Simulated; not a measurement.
Results of a calculation; reference values are marked as such.
Q: Th II, configuration [Rn] 5f1 7s2 (not the ground configuration). Level of theory: Dirac Kohn-Sham, PBEsol, spin-unpolarised, spherical densities, finite nucleus; open shells fill j = l - 1/2 first; Fermi nuclear charge, rms radius 5.7848 fm (a radial shooting solver on a logarithmic mesh with Libxc functionals). Some entries of the table are withheld. Estimate them.

orbital,occ.,eigenvalue (eV),<1/r> (bohr^-1),r(max) (bohr)
1s1/2,2,-109632.0,117.8,0.008456
2s1/2,2,-20312.12,29.65,0.05022
2p1/2,2,(1),29.63,0.03602
2p3/2,4,(2),22.21,0.04470
3s1/2,2,-5091.558,10.81,0.1416
3p1/2,2,-4760.162,10.73,0.1312
3p3/2,4,-3974.482,8.774,0.1485
3d3/2,4,-3437.936,8.678,0.1144
3d5/2,6,-3276.609,8.274,0.1190
4s1/2,2,(3),4.631,(4)
4p1/2,2,-1132.277,4.524,0.3117
4p3/2,4,-929.7118,3.849,0.3456
4d3/2,4,-689.0794,3.667,0.3338
4d5/2,6,-651.5969,3.525,0.3437
4f5/2,6,-335.8376,3.248,0.2941
4f7/2,8,-326.2828,3.195,0.2984
5s1/2,2,(5),2.035,0.6611
5p1/2,2,-227.3498,1.924,0.6820
5p3/2,4,-180.9314,1.676,0.7541
5d3/2,4,-97.5353,1.448,0.8227
5d5/2,6,-90.7479,1.395,0.8470
6s1/2,2,(6),0.8543,1.423
6p1/2,2,-34.0279,0.7544,1.560
6p3/2,4,-26.4587,0.6545,1.751
7s1/2,2,-9.5577,0.3287,3.455
5f5/2,1,-8.4339,0.8169,1.165
5f7/2,0,-7.8413,0.7933,1.189

A: 
(1) 2p1/2 eigenvalue (eV): -19592.25
(2) 2p3/2 eigenvalue (eV): -16161.43
(3) 4s1/2 eigenvalue (eV): -1281.301
(4) 4s1/2 r(max) (bohr): 0.3156
(5) 5s1/2 eigenvalue (eV): -284.2164
(6) 6s1/2 eigenvalue (eV): -50.1519

The run behind this took 0.19 s on one thread (processor not recorded).
